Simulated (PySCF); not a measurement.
Output of ΔSCF core-hole calculations on (Me)3Si-S-SiH3, C3H12SSi2.

Method used: PySCF, delta-SCF UKS SCAN, pcX-2 on the ionised atom, pcseg-1 elsewhere, spin-free X2C. Atoms in this output count from 0. The cycles run on a coarse integration grid; for E(ground) and E(ion) the exchange–correlation energy is redone on a finer one, so they differ from the last cycle, and only they enter the binding energy.

```
ground state, core basis on atom 0 (Si), 198 functions
  cycle   1  E = -1100.80363380  |g| = 6.72e-01
  cycle   2  E = -1100.72275176  |g| = 8.33e-01
  cycle   3  E = -1100.92485206  |g| = 5.56e-02
  cycle   4  E = -1100.92556077  |g| = 3.71e-02
  cycle   5  E = -1100.92601741  |g| = 6.46e-03
  cycle   6  E = -1100.92602025  |g| = 2.93e-03
  cycle   7  E = -1100.92602408  |g| = 1.13e-03
  cycle   8  E = -1100.92602446  |g| = 2.75e-04
  E(ground) = -1100.96739249 Eh
hole in Si 1s of atom 0
  cycle   1  E = -1031.99074651  |g| = 4.35e+00
  cycle   2  E = -1031.59193162  |g| = 2.39e+00
  cycle   3  E = -1032.21621991  |g| = 1.11e+00
  cycle   4  E = -1032.97466084  |g| = 3.76e-01
  ...
  cycle   8  E = -1033.06584679  |g| = 3.66e-03
  cycle   9  E = -1033.06585185  |g| = 1.43e-03
  cycle  10  E = -1033.06585411  |g| = 4.79e-04
  E(ion) = -1033.11604742 Eh   <S^2> = 0.7524   hole on atom = 1.000
```

Problem. What is the Si 1s binding energy of atom 0?

Solution. (-1033.116047 − (-1100.967392)) Eh × 27.2114 eV/Eh = 1846.33 eV, for the silicon bonded to 3 C and S.

```
ground state, core basis on atom 5 (Si), 198 functions
  cycle   1  E = -1100.92003170  |g| = 2.88e-01
  cycle   2  E = -1100.92000834  |g| = 4.09e-02
  cycle   3  E = -1100.91976855  |g| = 4.12e-02
  cycle   4  E = -1100.92023380  |g| = 1.12e-02
  cycle   5  E = -1100.92026904  |g| = 1.16e-03
  cycle   6  E = -1100.92026814  |g| = 2.11e-04
  E(ground) = -1100.96230472 Eh
hole in Si 1s of atom 5
  cycle   1  E = -1031.97662261  |g| = 4.35e+00
  cycle   2  E = -1031.50149986  |g| = 2.36e+00
  cycle   3  E = -1032.19119377  |g| = 1.07e+00
  cycle   4  E = -1032.92939061  |g| = 4.07e-01
  ...
  cycle   8  E = -1033.04197821  |g| = 4.26e-03
  cycle   9  E = -1033.04198898  |g| = 1.62e-03
  cycle  10  E = -1033.04199094  |g| = 3.85e-04
  E(ion) = -1033.09303847 Eh   <S^2> = 0.7526   hole on atom = 1.000
```

Problem. What is the Si 1s binding energy of atom 5?

Solution. (-1033.093038 − (-1100.962305)) Eh × 27.2114 eV/Eh = 1846.82 eV, for the silicon bonded to S and 3 H.

```
ground state, core basis on atom 1 (C), 187 functions
  cycle   1  E = -1100.82578563  |g| = 6.07e-02
  cycle   2  E = -1100.82573241  |g| = 2.80e-02
  cycle   3  E = -1100.82584172  |g| = 2.04e-02
  cycle   4  E = -1100.82595022  |g| = 2.45e-03
  cycle   5  E = -1100.82595164  |g| = 4.70e-04
  E(ground) = -1100.90913176 Eh
hole in C 1s of atom 1
  cycle   1  E = -1089.59165430  |g| = 1.51e+00
  cycle   2  E = -1088.90673360  |g| = 1.79e+00
  cycle   3  E = -1090.10125793  |g| = 3.57e-01
  cycle   4  E = -1090.13715658  |g| = 2.04e-01
  ...
  cycle   8  E = -1090.16543535  |g| = 1.31e-03
  cycle   9  E = -1090.16543529  |g| = 6.99e-04
  cycle  10  E = -1090.16543667  |g| = 3.49e-04
  E(ion) = -1090.24734550 Eh   <S^2> = 0.7670   hole on atom = 1.000
```

Problem. What is the C 1s binding energy of atom 1?

Solution. (-1090.247345 − (-1100.909132)) Eh × 27.2114 eV/Eh = 290.12 eV, for the carbon bonded to Si and 3 H.

The ground state is recomputed for each atom, because the flexible core basis sits on the ionised atom alone; energies of different blocks can't be mixed. Isolated species at its PBE0-D3(BJ)/def2-SVP geometry, gas phase.

Time: 71 s wall; peak memory 0.81 GiB. Hardware: an Arm Neoverse V1 with one thread, no GPU, shared host with 32 logical CPUs at a one-minute load of 19.
Labels such as C1 count atoms from 1, the log's own numbers from 0.
